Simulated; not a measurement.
All-electron atom: Pb XII in [Kr] 4d10 4f14 5s2 5p(1/2: 2, 3/2: 3) 5d(3/2: 4, 5/2: 0) (not the ground configuration). Method: Dirac Kohn-Sham, PBE, spin-unpolarised, spherical densities, finite nucleus; Fermi nuclear charge, rms radius 5.5012 fm; computed with a radial shooting solver on a logarithmic mesh with Libxc functionals.

Normalised radial functions P(r) = r R(r) (large component), r in bohr:

| r | 5p1/2 |
|---|---|
| 0.001063 | 0.0135 |
| 0.001395 | 0.0178 |
| 0.001831 | 0.0237 |
| 0.002403 | 0.0320 |
| 0.003179 | 0.0439 |
| 0.004173 | 0.0601 |
| 0.005477 | 0.0826 |
| 0.00719 | 0.1133 |
| 0.009513 | 0.1553 |
| 0.01249 | 0.2065 |
| 0.01639 | 0.2650 |
| 0.02151 | 0.3205 |
| 0.02846 | 0.3529 |
| 0.03736 | 0.3268 |
| 0.04904 | 0.2074 |
| 0.06437 | -0.0186 |
| 0.08517 | -0.3070 |
| 0.1118 | -0.4898 |
| 0.1467 | -0.3851 |
| 0.1926 | 0.0601 |
| 0.2548 | 0.5912 |
| 0.3345 | 0.6806 |
| 0.4391 | 0.1128 |
| 0.5763 | -0.7518 |
| 0.7625 | -1.2694 |
| 1.001 | -1.1115 |
| 1.314 | -0.5989 |
| 1.724 | -0.1929 |
| 2.282 | -0.0314 |
| 2.995 | -0.0024 |

5p1/2: eigenvalue -284.71 eV, 3 radial nodes at r = 0.0632, 0.187, 0.455 bohr, <r> = 0.870 bohr, 90 % of the charge inside 1.24 bohr.

The calculation behind this took 0.12 s of wall time on one thread (processor not recorded).
